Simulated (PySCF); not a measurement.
Singlet and triplet states: nitrenes, diatomics and small unsaturated species. Gas-phase values, no solvent. Strings in code marks are SMILES.

These are PySCF with PBE-D3(BJ)/def2-TZVP // B3LYP-D3(BJ)/def2-TZVP values and carry that method's errors. All candidates: neutral, multiplicity 3. 

```
Property                          Value
-----------------------------  --------
dipole moment                    0.49 D
highest occupied spin orbital  -3.40 eV
```

Identify which member has these values.
(A) `[AlH]`
(B) `C=[Si]`
(C) `C=[SiH2]`
(D) `C[N]`

A, `[AlH]`. The others give `C=[Si]`: 1.73 D, -3.86 eV; `C[N]`: 2.25 D, -6.24 eV; `C=[SiH2]`: 0.75 D, -5.02 eV
